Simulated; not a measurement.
Reactions of `C[S][Ge][Cl]`.

Program: an electronic-structure code. Geometries: PBE0-D4/def2-TZVP. ΔE: electronic, gas phase. CCSD(T)/CBS adds triple-zeta CCSD(T) − MP2 to the extrapolated MP2 energy (def2 sets, frozen cores). This one scheme is used for every species. DFT in def2-TZVPP. Elements past krypton have def2 core potentials. For Br, Cd, Ga, Ge outer-core shells are correlated without core-valence functions, which leaves a few kJ/mol of doubt a bond. Scalar relativity is left out up to krypton. One conformer a species, not always the lowest.

| reaction | CCSD(T)/CBS(def2) (kJ/mol) |
| --- | --- |
| `C[S][Ge][Cl]` + HCl → `[Cl][Ge][Cl]` + CH₃SH | -17 |
| `C[S][Ge][Cl]` + `[OH][Cd][Br]` → `C[S][Ge][OH]` + `[Cl][Cd][Br]` | -75 |
| `C[S][Ge][Cl]` + `NC(N)=S` → `CNC(N)=S` + `[SH][Ge][Cl]` | 16 |
| `C[S][Ge][Cl]` + CH₃OH → `C[O][Ge][S]C` + HCl | ? |
| `C[S][Ge][Cl]` + H₂ → `[Cl][GeH]` + CH₃SH | 105 |
| `C[S][Ge][Cl]` + `[SH][GaH2]` → `C[S][GeH]` + `[SH][GaH][Cl]` | -4 |
| `C[S][Ge][Cl]` + H₂S → `C[S][Ge][SH]` + HCl | 22 |
| `C[S][Ge][Cl]` + `[NH2][Cd][OH]` → `[NH2][Ge][Cl]` + `C[S][Cd][OH]` | ? |
| `C[S][Ge][Cl]` + `C[NH][GeH]([F])[O]C` → `C[O][Ge][S]C` + `C[NH][GeH]([F])[Cl]` | 9 |
| `C[S][Ge][Cl]` + `[NH2][GaH2]` → `C[S][Ge][NH2]` + `[Cl][GaH2]` | ? |

(1) Fill in the missing values. (An estimate is asked.)

Largest T1 diagnostic: 0.016, for `[NH2][Cd][OH]`.

Answers

(1) The calculation gave: `C[S][Ge][Cl]` + CH₃OH → `C[O][Ge][S]C` + HCl: +40.2 kJ/mol; `C[S][Ge][Cl]` + `[NH2][Cd][OH]` → `[NH2][Ge][Cl]` + `C[S][Cd][OH]`: -63.2 kJ/mol; `C[S][Ge][Cl]` + `[NH2][GaH2]` → `C[S][Ge][NH2]` + `[Cl][GaH2]`: -14.2 kJ/mol.

Wall-clock times of runs on species here (2 to 14 atoms): PBE0-D4/def2-TZVPP single point (27 runs), 0.05 to 7.5 s each on 2 to 4 threads, plus one NVIDIA H100 GPU for one of the runs; PBE0-D4/def2-TZVP vibrational analysis (22 runs), 0.15 s to 2.6 min each on 2 to 4 threads, plus one NVIDIA H100 GPU for one of the runs. They ran on various AMD EPYC, Arm Neoverse and Intel Xeon processors (where recorded). Some hosts and some GPUs were shared, and the program was a development build.
